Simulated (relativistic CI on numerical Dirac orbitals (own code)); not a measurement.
# What each ingredient does to the levels of At¹²⁺

Base calculation: Dirac-Coulomb-Breit CI, separate exchange-only KLI orbitals for each configuration, a model potential for QED, unscaled Slater integrals.

Configuration list (outside the closed core [Kr] 4d10 4f14): 5s²5p⁶5d⁵, 5s²5p⁶5d⁴5f, 5s²5p⁶5d⁴6s, 5s²5p⁵5d⁶, 5s²5p⁶5d⁴6p, 5s²5p⁶5d⁴5g, 5s5p⁶5d⁶, 5s²5p⁶5d³6s6p, 5s²5p⁶5d³5f6s, 5s²5p⁵5d⁵5f, 5s²5p⁶5d⁴6d, 5s²5p⁶5d⁴7s, 5s²5p⁵5d⁵5g, 5s²5p⁵5d⁵6s, 5s²5p⁶5d⁴7p, 5s²5p⁶5d⁴8p, 5s²5p⁶5d³6s², 5s²5p⁶5d²5f6s², 5s²5p⁶5d²6s²6p, 5s²5p⁶5d²5g6s², 5s²5p⁶5d³6p², 5s²5p⁶5d²5f6p², 5s²5p⁶5d²6s6p², 5s²5p⁶5d²6p³, 5s²5p⁶5d²5g6p², 5p⁶5d⁷, 5p⁵5d⁸. Double excitations out of closed p, d and f shells are left out; levels of such configurations are missing from the list, as are those of other unlisted configurations, and high levels can miss mixing partners. These lack a partner that the ground configuration has and come out too high: 5s²5p⁵5d⁵5f, 5s²5p⁵5d⁵5g, 5s²5p⁵5d⁵6s.

Variants: (1) non-relativistic limit; (2) only the first 3 configurations. Shifts of the energy above 5s²5p⁶5d⁵ ⁶S5/2, in cm⁻¹, for the lowest level and the first level of each name with at least 55 % of one term (blank where a level changes its place among those of its configuration and J or its character, or is not in the variant):

| Level | Base | Δ(1) | Δ(2) |
| --- | --- | --- | --- |
| 5s²5p⁶5d⁵ ⁶S5/2 | 0 | 0 | 0 |
| 5s²5p⁶5d⁵ ⁴G9/2 | 51208 | -10548 | +1707 |
| 5s²5p⁶5d⁵ ²I11/2 | 77435 | -19276 | +2626 |
| 5s²5p⁶5d⁵ ⁴D1/2 | 83727 |  | +729 |
| 5s²5p⁶5d⁵ ²I13/2 | 85307 | -27148 | +3201 |
| 5s²5p⁶5d⁵ ²G7/2 | 101681 |  | +2152 |
| 5s²5p⁶5d⁵ ⁴F5/2 | 104929 | -34198 | -245 |
| 5s²5p⁶5d⁵ ²H11/2 | 131776 | -56182 | +1065 |
| 5s²5p⁶5d⁵ ²P3/2 | 152198 | -21393 | +990 |
| 5s²5p⁶5d⁵ ²P1/2 | 172728 | -41923 | +1164 |
| 5s²5p⁶5d⁴6s ⁶D3/2 | 460991 | +148981 | -18051 |
| 5s²5p⁶5d⁴6s ⁶D5/2 | 474514 | +135458 | -18084 |
| 5s²5p⁶5d⁴6s ⁶D7/2 | 481383 | +128590 | -17997 |
| 5s²5p⁶5d⁴6s ⁴D3/2 | 490257 | +138138 | -17026 |

At this charge energies of transitions that change n are usually good to better than 1 %, and those within a shell (Δn = 0) to a few per cent. Terms inside the open d or f shell come out 10 to 20 % too wide with unscaled integrals. Levels and lines within the n = 5 or 6 shells can be off by up to 10 % or somewhat more, and those that change n by about 2 %, since core polarisation is missing.

Ionisation energy from the two ground configurations alone: base 235.606 eV. The NIST ASD value (theoretical) is 236 eV.

LS names give the leading component of a level, which can be under half, so a name can repeat, a term be missing and a line seem to break the LS rules.

Time and hardware: 3 timed runs behind this took 0.29 to 17 s of wall time each, on one thread of Arm Neoverse V2 or Intel Xeon 6975P-C (Granite Rapids). The hosts were shared with other jobs, which can slow a run.
